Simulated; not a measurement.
Values are calculated unless marked as measured or tabulated.
Er, configuration [Xe] 4f12 6s2. Code: a radial shooting solver on a logarithmic mesh with Libxc functionals. Model: Dirac Kohn-Sham, LDA (Slater exchange, Perdew-Zunger correlation), spin-unpolarised, spherical densities, finite nucleus; open shells fill j = l - 1/2 first; Fermi nuclear charge, rms radius 5.2516 fm.

Normalised radial functions P(r) = r R(r) (large component), r in bohr:

r,6p1/2,5d3/2
0.004339,0.0049,0.0001
0.007011,0.0093,0.0005
0.01133,0.0174,0.0016
0.01846,0.0306,0.0055
0.02983,0.0453,0.0168
0.04821,0.0465,0.0452
0.07791,0.0081,0.0962
0.1269,-0.0594,0.1343
0.2051,-0.0436,0.0534
0.3315,0.0820,-0.1489
0.5357,0.0529,-0.1707
0.8657,-0.1483,0.1395
1.41,-0.1236,0.4620
2.279,0.1787,0.5362
3.683,0.4381,0.4269
5.952,0.4058,0.2425
9.697,0.1628,0.0762
15.67,0.0249,0.0107

6p1/2 (empty): eigenvalue -1.368 eV, 4 radial nodes at r = 0.0828, 0.245, 0.611, 1.76 bohr, <r> = 5.46 bohr, 90 % of the charge inside 8.30 bohr. 5d3/2 (empty): eigenvalue -1.208 eV, 2 radial nodes at r = 0.235, 0.724 bohr, <r> = 3.41 bohr, 90 % of the charge inside 5.90 bohr.

The run behind this took 0.18 s on one thread (processor not recorded).
